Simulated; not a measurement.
Mulliken charges of `F[SiH]1C=CO1` from r2SCAN/def2-TZVPP (PBE0-D4/def2-TZVP geometry).

| atom | x (Å) | y (Å) | z (Å) | charge (e) |
| --- | --- | --- | --- | --- |
| F1 | -1.631 | 1.279 | 1.086 | -0.309 |
| Si2 | -0.442 | 0.896 | 0.111 | 0.797 |
| C3 | 0.772 | -0.379 | 0.566 | -0.418 |
| C4 | 0.210 | -1.036 | -0.463 | 0.249 |
| O5 | -0.866 | -0.335 | -0.980 | -0.403 |
| H6 | -0.037 | 2.142 | -0.567 | -0.091 |
| H7 | 1.632 | -0.654 | 1.151 | 0.084 |
| H8 | 0.454 | -1.971 | -0.959 | 0.093 |

Problem. By hand: the dipole of these point charges (1 e Å = 4.8032 D).

Solution. Σ q r = (0.413, -0.079, -0.145) e Å, of length 0.445 e Å = 2.14 D.

Problem. How does the dipole of the full density compare? (Estimate.)

Solution. The calculation gave: (0.369, -0.082, -0.016) e Å, 1.82 D; the point charges give 1.18 times that, at 17° from its direction.

Point charges leave out the atoms' own dipoles, such as those of lone pairs, and Mulliken's split depends on the basis, so the two needn't agree.

Wall-clock times of runs on this molecule (8 atoms): PBE0-D4/def2-TZVPP single point, 3.6 s; PBE0-D4/def2-TZVP relaxation, 43 s; PBE0-D4/def2-TZVP vibrational analysis, 2.5 min. They ran on 2 threads of Arm Neoverse V1. The hosts were shared, so the times are rough. The program was a development build.
